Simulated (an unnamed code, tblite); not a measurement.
Removing an electron: Ru(C5H4Me)(CO)2(SCN) (C9H7NO2RuS). Total charge 0; singlet. Geometry: r2SCAN-D4/def2-SVP. The unnamed code, gas phase; energy differences of separate SCF runs; the oxidised species was run as a doublet alone.

```xyz
21

Ru   -0.395   -0.795    0.626
C     0.147    0.718   -1.072
C     0.028    2.202   -1.035
C     1.295   -0.046   -0.680
C     1.026   -1.434   -0.950
C    -0.301   -1.531   -1.466
C    -0.849   -0.200   -1.529
H    -1.004    2.517   -0.829
H     0.323    2.609   -2.017
H     0.690    2.636   -0.272
H     2.220    0.372   -0.278
H     1.717   -2.264   -0.798
H    -0.800   -2.447   -1.782
H    -1.838    0.072   -1.899
C     0.531   -1.555    2.050
O     1.136   -2.040    2.901
C    -1.956   -1.700    1.098
O    -2.920   -2.286    1.335
S    -1.034    1.066    2.040
C     0.470    1.786    2.225
N     1.512    2.318    2.331
```

In the def2 sets Ru takes a core potential; there is no spin–orbit coupling. The xTB rows come from tblite.

(1) Estimate orbital energies and vertical ionisation energies at: GFN1-xTB; GFN2-xTB; PBE-D4/def2-SVP; PBE0-D4/def2-SVP.

## Answers

(1) 
| level | −HOMO (eV) | vertical IE (eV) | −LUMO (eV) | HOMO–LUMO gap (eV) |
| --- | --- | --- | --- | --- |
| GFN1-xTB | 11.17 | 13.85 | 9.06 | 2.11 |
| GFN2-xTB | 10.42 | 13.00 | 8.37 | 2.05 |
| PBE-D4/def2-SVP | 5.29 | 7.90 | 2.81 | 2.48 |
| PBE0-D4/def2-SVP | 6.44 | 8.17 | 1.92 | 4.52 |

Relaxing the oxidised species (r2SCAN-D4/def2-SVP) changes its energy by -0.27 eV at PBE-D4/def2-SVP, so the adiabatic ionisation energy to this nearest minimum is 7.63 eV. At PBE0-D4/def2-SVP it is 7.82 eV.    Raw xTB energy differences between charge states are shifted by several eV; the methods need an empirical correction for them.

Wall time of the runs with 21 atoms in the input: PBE-D4/def2-SVP single point in the unnamed code (3 runs), 8.6 to 16 s each on 4 threads; PBE0-D4/def2-SVP single point in the unnamed code (2 runs), 14 to 29 s each on 4 threads. They ran on Arm Neoverse V1. Each time covers all that its run computed. The hosts were shared, and the unnamed code was a development build.
